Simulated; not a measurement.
trans-ReMe(PMe2Ph)(CO)4 (C13H14O4PRe). The state is a singlet with charge 0. Geometry r2SCAN-D4/def2-SVP.

```xyz
33

C     0.5301    4.2132   -0.3561
C     0.0428   -1.1784   -2.2376
C    -2.3159   -0.7442   -0.6828
C     0.1094   -1.5657    0.6004
C     0.8930   -1.1229    1.6756
C     1.3596   -2.0242    2.6378
C     1.0480   -3.3813    2.5366
C     0.2668   -3.8361    1.4687
C    -0.1985   -2.9358    0.5089
C     1.9781    1.6728   -0.0681
C    -1.8048    2.5769   -0.9007
C     0.5201    2.1464   -2.4093
C    -0.3790    2.1009    1.4658
O     3.1027    1.5661    0.1622
O    -2.8601    2.9681   -1.1503
O     0.7926    2.2902   -3.5202
O    -0.6192    2.2394    2.5849
P    -0.5112   -0.3821   -0.6735
Re    0.0507    1.9816   -0.4788
H     0.1334    4.7497   -1.2317
H     1.6157    4.3902   -0.3208
H     0.0862    4.6686    0.5421
H    -0.2614   -2.2344   -2.3011
H    -0.3875   -0.6260   -3.0870
H     1.1393   -1.1134   -2.3019
H    -2.7843   -0.1860   -1.5079
H    -2.5270   -1.8175   -0.8056
H    -2.7542   -0.3955    0.2643
H     1.1426   -0.0630    1.7635
H     1.9694   -1.6593    3.4691
H     1.4126   -4.0869    3.2887
H     0.0184   -4.8980    1.3827
H    -0.8083   -3.3136   -0.3181
```

In the def2 sets Re takes a core potential; there is no spin–orbit coupling. Single mean-field runs in def2-TZVP are fitted with def2-universal-jkfit. The restricted singlet is unstable towards broken spin symmetry in Hartree–Fock (as tested in another run); at PBE-D4/def2-SVP, PBE-D4/def2-TZVP, revPBE-D4/def2-TZVP, r2SCAN-D4/def2-TZVP and others this wasn't settled. Another isomer (singlet) lies 0.24 eV lower at PBE0-D4/def2-TZVP; other spin states weren't run for this one.

**Question.** Estimate the orbital energies around the gap (eV) with PBE-D4/def2-SVP, PBE-D4/def2-TZVP, revPBE-D4/def2-TZVP, r2SCAN-D4/def2-TZVP, PBE0-D4/def2-TZVP.

**Answer.** 
| orbital | PBE-D4/def2-SVP | PBE-D4/def2-TZVP | revPBE-D4/def2-TZVP | r2SCAN-D4/def2-TZVP | PBE0-D4/def2-TZVP |
| --- | --- | --- | --- | --- | --- |
| HOMO−5 | -6.76 | -6.83 | -6.74 | -7.02 | -7.81 |
| HOMO−4 | -6.73 | -6.79 | -6.71 | -6.99 | -7.78 |
| HOMO−3 | -6.47 | -6.54 | -6.45 | -6.73 | -7.48 |
| HOMO−2 | -5.80 | -5.98 | -5.89 | -6.17 | -7.03 |
| HOMO−1 | -5.51 | -5.61 | -5.52 | -5.79 | -6.58 |
| HOMO | -5.50 | -5.60 | -5.51 | -5.78 | -6.57 |
| LUMO | -2.03 | -2.17 | -2.06 | -2.05 | -1.32 |
| LUMO+1 | -2.01 | -2.16 | -2.04 | -2.04 | -1.27 |
| LUMO+2 | -1.98 | -2.13 | -2.01 | -1.99 | -1.21 |
| LUMO+3 | -1.95 | -2.10 | -2.00 | -1.97 | -1.20 |
| LUMO+4 | -1.67 | -1.79 | -1.68 | -1.64 | -0.88 |
| LUMO+5 | -1.46 | -1.59 | -1.48 | -1.42 | -0.63 |

Wall times with 33 atoms in the input: PBE0-D4/def2-TZVP single point, 7.5 s; r2SCAN-D4/def2-TZVP single point, 8.5 s; PBE-D4/def2-SVP single point, 10 s; revPBE-D4/def2-TZVP single point, 10 s; PBE-D4/def2-TZVP single point, 11 s. They ran on one NVIDIA H100 GPU, with 2 threads of AMD EPYC 7R13. Launch command: `dft run in.yaml --threads 2 --pin off --events-out ev --progress --plain --max-ram 32768MiB --backend cuda --devices 0, --max-vram 18GiB`. Each time covers all that its run computed. The hosts and some GPUs were shared with other jobs. The program was a development build.
